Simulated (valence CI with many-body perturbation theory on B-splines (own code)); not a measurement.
Level structure of Cf⁶⁴⁺

Calculated by valence CI with perturbative core correlation (CI+MBPT): six valence electrons over a frozen Dirac-Fock core [Ar] 3d10, a basis of 9 s, 9 p, 8 d, 6 f, 3 g, 1 h functions for each j, with the one-electron correlation potential Σ1, the two-electron term Σ2, the three-electron term Σ3, Breit, model QED; selected CI, second order for the rest, scaled by the run's own slope (own B-spline code, finite nucleus).

The last digits are not significant, and no measured levels were compared; by estimate large intervals hold to a few tenths of a per cent, small ones and those within an open d or f shell to about a per cent. Among the levels kept, up to 680 cm⁻¹ of a level comes from second order outside the variational space, and about a tenth of that is noise between levels of different J, which matters for small intervals.

Levels 1 to 41 of 41, with energies above the lowest level, (4s^2 4p1/2^2 4p3/2^2) J=2. "Leading %" is the weight of the configuration and term that name the level; weights of strongly mixed levels are sums over their largest components and can fall short, so below about 35 % the name and the second component can differ from the true leading terms, or belong to a minority configuration. In the jj column 3d3/2^4 stands for four electrons in 3d with j = 3/2. Lifetimes count E1, E2, E3, M1 and M2 decay at the calculated energies, and are blank where another channel may lead or the interval is too uncertain; long ones can be off by a factor of two.

| No. | Configuration | Term | J | E (eV) | Leading % | Lifetime | Second component | g | Leading jj |
| --- | --- | --- | --- | --- | --- | --- | --- | --- | --- |
| 1 | 4s2.4p4 | 3P | 2 | 0.00 | 67 |  | 32 % 4s2.4p4 1D | 1.329 | 4s^2 4p1/2^2 4p3/2^2 (100 %) |
| 2 | 4s2.4p4 | 1S | 0 | 13.33 | 65 | 98.9 ms | 34 % 4s2.4p4 3P |  | 4s^2 4p1/2^2 4p3/2^2 (99 %) |
| 3 | 4s2.4p3.4d | 3D° | 2 | 242.69 | 32 | 28.4 ps | 20 % 4s2.4p3.4d 3F° | 1.046 | 4s^2 4p1/2^2 4p3/2 4d3/2 (99 %) |
| 4 | 4s2.4p3.4d | 3P° | 0 | 247.24 | 64 | 1.42 s | 24 % 4s2.4p3.4d 5D° |  | 4s^2 4p1/2^2 4p3/2 4d3/2 (100 %) |
| 5 | 4s2.4p3.4d | 3D° | 1 | 248.56 | 34 | 12.0 ps | 28 % 4s2.4p3.4d 3P° | 1.090 | 4s^2 4p1/2^2 4p3/2 4d3/2 (99 %) |
| 6 | 4s2.4p3.4d | 3F° | 3 | 248.94 | 27 | 108 ps | 22 % 4s2.4p3.4d 3G° | 1.076 | 4s^2 4p1/2^2 4p3/2 4d3/2 (99 %) |
| 7 | 4s2.4p3.4d | 3F° | 4 | 331.41 | 51 | 294 ns | 24 % 4s2.4p3.4d 5D° | 1.247 | 4s^2 4p1/2^2 4p3/2 4d5/2 (100 %) |
| 8 | 4s2.4p3.4d | 3D° | 2 | 338.23 | 34 | 1.61 ps | 22 % 4s2.4p3.4d 3P° | 1.224 | 4s^2 4p1/2^2 4p3/2 4d5/2 (99 %) |
| 9 | 4s2.4p3.4d | 3D° | 3 | 353.04 | 45 | 544 fs | 16 % 4s2.4p3.4d 1F° | 1.213 | 4s^2 4p1/2^2 4p3/2 4d5/2 (98 %) |
| 10 | 4s2.4p3.4d | 3D° | 1 | 359.11 | 33 | 866 fs | 29 % 4s2.4p3.4d 3P° | 1.062 | 4s^2 4p1/2^2 4p3/2 4d5/2 (99 %) |
| 11 | 4s2.4p4 | 3P | 1 | 431.90 | 99 | 1.10 ns |  | 1.492 | 4s^2 4p1/2 4p3/2^3 (99 %) |
| 12 | 4s2.4p4 | 1D | 2 | 438.06 | 67 | 1.79 ns | 32 % 4s2.4p4 3P | 1.151 | 4s^2 4p1/2 4p3/2^3 (99 %) |
| 13 | 4s2.4p2.4d2 | 3F | 2 | 490.25 | 40 | 9.91 ps | 22 % 4s2.4p2.4d2 5G | 0.770 | 4s^2 4p1/2^2 4d3/2^2 (99 %) |
| 14 | 4s2.4p2.4d2 | 3P | 0 | 504.36 | 59 | 7.74 ps | 25 % 4s2.4p2.4d2 5D |  | 4s^2 4p1/2^2 4d3/2^2 (99 %) |
| 15 | 4s2.4p2.4d2 | 3F | 3 | 583.52 | 31 | 1.43 ps | 19 % 4s2.4p2.4d2 5G | 1.070 | 4s^2 4p1/2^2 4d3/2 4d5/2 (92 %) |
| 16 | 4s2.4p2.4d2 | 1G | 4 | 586.96 | 20 | 2.91 ps | 18 % 4s2.4p2.4d2 3H | 1.038 | 4s^2 4p1/2^2 4d3/2 4d5/2 (80 %) |
| 17 | 4s2.4p2.4d2 | 3P | 2 | 589.75 | 20 | 1.11 ps | 8 % 4s2.4p2.4d2 1D | 1.141 | 4s^2 4p1/2^2 4d3/2 4d5/2 (94 %) |
| 18 | 4s2.4p2.4d2 | 3P | 1 | 593.85 | 38 | 919 fs | 31 % 4s2.4p2.4d2 5D | 1.503 | 4s^2 4p1/2^2 4d3/2 4d5/2 (99 %) |
| 19 | 4s.4p5 | 3P° | 2 | 605.87 | 93 | 294 fs |  | 1.482 | 4s 4p1/2^2 4p3/2^3 (93 %) |
| 20 | 4s2.4p3.4f | 3F | 3 | 610.37 | 31 | 873 fs | 19 % 4s2.4p3.4f 3G | 0.981 | 4s^2 4p1/2^2 4p3/2 4f5/2 (92 %) |
| 21 | 4s2.4p3.4f | 3F | 2 | 615.42 | 37 | 1.01 ps | 20 % 4s2.4p3.4f 3D | 0.920 | 4s^2 4p1/2^2 4p3/2 4f5/2 (94 %) |
| 22 | 4s2.4p3.4f | 3D | 1 | 617.97 | 58 | 1.16 ps | 24 % 4s2.4p3.4f 5F | 0.479 | 4s^2 4p1/2^2 4p3/2 4f5/2 (99 %) |
| 23 | 4s2.4p3.4f | 3G | 4 | 622.67 | 24 | 593 fs | 15 % 4s2.4p3.4f 5F | 1.084 | 4s^2 4p1/2^2 4p3/2 4f5/2 (72 %) |
| 24 | 4s.4p5 | 1P° | 1 | 624.55 | 54 | 156 fs | 32 % 4s.4p5 3P° | 1.174 | 4s 4p1/2^2 4p3/2^3 (86 %) |
| 25 | 4s2.4p3.4f | 3G | 5 | 641.36 | 51 | 1.77 ps | 24 % 4s2.4p3.4f 5F | 1.195 | 4s^2 4p1/2^2 4p3/2 4f7/2 (99 %) |
| 26 | 4s2.4p3.4f | 3F | 3 | 641.58 | 33 | 1.98 ps | 21 % 4s2.4p3.4f 3D | 1.149 | 4s^2 4p1/2^2 4p3/2 4f7/2 (98 %) |
| 27 | 4s2.4p3.4f | 3F | 4 | 642.84 | 39 | 1.81 ps | 18 % 4s2.4p3.4f 1G | 1.146 | 4s^2 4p1/2^2 4p3/2 4f7/2 (78 %) |
| 28 | 4s2.4p3.4f | 1D | 2 | 652.68 | 26 | 1.94 ps | 19 % 4s2.4p3.4f 3F | 1.054 | 4s^2 4p1/2^2 4p3/2 4f7/2 (94 %) |
| 29 | 4s2.4p3.4d | 3F° | 2 | 667.67 | 44 | 44.2 ps | 29 % 4s2.4p3.4d 5D° | 1.030 | 4s^2 4p1/2 4p3/2^2 4d3/2 (99 %) |
| 30 | 4s2.4p3.4d | 5D° | 1 | 667.94 | 43 | 1.67 ps | 43 % 4s2.4p3.4d 3D° | 1.014 | 4s^2 4p1/2 4p3/2^2 4d3/2 (97 %) |
| 31 | 4s2.4p3.4d | 5D° | 0 | 669.00 | 55 | 14.2 ps | 23 % 4s2.4p3.4d 1S° |  | 4s^2 4p1/2 4p3/2^2 4d3/2 (99 %) |
| 32 | 4s2.4p3.4d | 3G° | 3 | 673.53 | 35 | 6.22 ps | 27 % 4s2.4p3.4d 3F° | 1.065 | 4s^2 4p1/2 4p3/2^2 4d3/2 (98 %) |
| 33 | 4s2.4p3.4d | 3G° | 4 | 678.69 | 50 | 4.02 ns | 38 % 4s2.4p3.4d 1G° | 1.043 | 4s^2 4p1/2 4p3/2^2 4d3/2 (99 %) |
| 34 | 4s2.4p3.4d | 3F° | 2 | 687.60 | 68 | 1.67 ps | 19 % 4s2.4p3.4d 1D° | 0.797 | 4s^2 4p1/2 4p3/2^2 4d3/2 (98 %) |
| 35 | 4s2.4p2.4d2 | 3F | 4 | 690.00 | 29 | 433 fs | 11 % 4s2.4p2.4d2 5D | 1.168 | 4s^2 4p1/2^2 4d5/2^2 (89 %) |
| 36 | 4s2.4p2.4d2 | 3P | 2 | 692.49 | 20 | 480 fs | 16 % 4s2.4p2.4d2 3F | 1.181 | 4s^2 4p1/2^2 4d5/2^2 (94 %) |
| 37 | 4s2.4p3.4d | 3D° | 3 | 699.80 | 36 | 88.5 fs | 25 % 4s2.4p3.4d 1F° | 1.167 | 4s^2 4p1/2 4p3/2^2 4d3/2 (98 %) |
| 38 | 4s2.4p3.4d | 3P° | 2 | 702.41 | 32 | 73.5 fs | 31 % 4s2.4p3.4d 3D° | 1.247 | 4s^2 4p1/2 4p3/2^2 4d3/2 (95 %) |
| 39 | 4s2.4p2.4d2 | 3P | 0 | 704.46 | 61 | 483 fs | 21 % 4s2.4p2.4d2 1S |  | 4s^2 4p1/2^2 4d5/2^2 (98 %) |
| 40 | 4s2.4p3.4d | 3P° | 1 | 705.04 | 38 | 61.3 fs | 36 % 4s2.4p3.4d 3S° | 1.534 | 4s^2 4p1/2 4p3/2^2 4d3/2 (92 %) |
| 41 | 4s2.4p3.4d | 3D° | 1 | 715.09 | 46 | 72.7 fs | 34 % 4s2.4p3.4d 1P° | 0.844 | 4s^2 4p1/2 4p3/2^2 4d3/2 (95 %) |

The ionisation energy to 4s2.4p3 2P°_3/2 of the next ion comes out as 4496.3 eV (NIST: 4494 ± 24 eV (theoretical)). All 41 levels together are meant to be complete up to 720.19 eV.

The run behind this took 12 min (wall time) on one thread of Intel Xeon at 2.3 GHz. The host was shared, so the time is rough.
